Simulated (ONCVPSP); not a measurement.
## Cutoff test, Ra, ONCV

```json
{"Element": "Ra", "Generator": "ONCVPSP 4.0.1", "Type": "optimised norm-conserving Vanderbilt (ONCV)", "Functional": "LDA (Perdew-Wang 92)", "Relativity": "fully relativistic", "Frozen core": "[Xe] 4f14 5d10", "Valence charge": "10", "Reference configuration": "6s2 6p6 6d1 7s1", "Partial waves": "6s+7s: rc 2.95 bohr, ncon 4, nbas 7, qcut 3.1 1/bohr, 2 projectors; 6p: rc 3.15 bohr, ncon 4, nbas 8, qcut 4.3 1/bohr, 3 projectors, debl 3.4 Ha; 6d: rc 3.95 bohr, ncon 5, nbas 8, qcut 2.6 1/bohr, 2 projectors, debl 1.6 Ha", "Local potential": "polynomial inside 2.95 bohr (lpopt 5, dvloc0 0 Ha)", "Core correction": "none"}
```

Open shells are filled in proportion to 2j + 1.

**Question.** For each optimised wave give the share of its norm inside rc, the residual kinetic energy above qcut (Ha) and the cutoffs (Ha) for errors of 10, 1, 0.1 and 0.01 mHa per electron.

**Answer.**

```csv
wave,norm inside rc,residual KE,10 mHa,1 mHa,0.1 mHa,0.01 mHa
6s,0.977,1.6e-04,1.6,2.8,6.7,14.3
7s,0.102,3.5e-04,1.4,3.4,8.9,18.3
6p j=3/2,0.893,4.1e-07,2.3,3.5,6.3,7.7
p projector 2 j=3/2,0.138,8.0e-05,5.6,7.2,9.5,26.1
p projector 3 j=3/2,0.119,3.8e-02,12.3,31.7,36.8,46.1
6p j=1/2,0.952,5.4e-08,3.4,4.5,5.4,6.3
p projector 2 j=1/2,0.146,3.6e-05,5.0,6.4,7.7,24.8
p projector 3 j=1/2,0.125,2.9e-02,11.7,31.3,36.9,46.4
6d j=5/2,0.461,2.1e-04,1.9,2.8,4.2,10.6
d projector 2 j=5/2,0.254,6.4e-03,3.3,4.3,9.0,16.6
6d j=3/2,0.519,4.2e-04,2.1,3.0,5.5,12.2
d projector 2 j=3/2,0.256,1.1e-02,3.5,5.3,13.5,17.8
```

The occupied waves need 4.5 Ha and 8.9 Ha for 1 and 0.1 mHa. The cutoffs count occupied waves only; projector 3 of the p channel, the hardest unoccupied one, needs 32 Ha at the loose tolerance. 1 of 4 tests not solved or not reliable.

The ONCVPSP run behind this took 11 s (wall time) on one thread (processor not recorded).
